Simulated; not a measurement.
Consider the redistribution: `[SiH3]B1CN1` + `C[SiH](Cl)[SiH2]O` → `O[SiH2][SiH]([SiH3])Cl` + `CB1CN1`.

Program: an electronic-structure code. Geometries: PBE0-D4/def2-TZVP. ΔE: electronic, gas phase. CCSD(T)/CBS is the MP2 limit (def2-TZVPP, def2-QZVPP) plus CCSD(T) − MP2 in def2-TZVPP, frozen cores. Functionals use def2-TZVPP. B3LYP here is the variant with VWN-RPA as its local correlation; programs differ in this. One conformer a species, not always the lowest.

| level | ΔE (kJ/mol) |
| --- | --- |
| B3LYP-D4 | -11.2 |
| CCSD(T)/def2-TZVPP | -6.4 |

(1) What does CCSD(T)/CBS give? (An estimate is asked.)

Largest T1 diagnostic among the species: 0.014.

## Answers

(1) The program gave: -7.4 kJ/mol. The listed levels differ from it by -3.8, 1.0 kJ/mol.

In def2-TZVPP, CCSD(T) changes the Hartree–Fock value by +3.0 kJ/mol (the triples alone add +0.6 kJ/mol) and MP2 changes it by +4.7 kJ/mol.

CCSD(T)/CBS has its own doubt, a few kJ/mol and more with outer-core shells, so smaller differences from it don't rank the levels.

Wall-clock times of runs on species here (10 to 12 atoms): PBE0-D4/def2-TZVPP single point (4 runs), 2.8 to 4.7 s each; CCSD(T)/def2-TZVPP single point (4 runs), 83 s to 4.7 min each. They ran on 2 to 4 threads of Arm Neoverse V1 or Arm Neoverse V2. The hosts were shared, and the program was a development build.
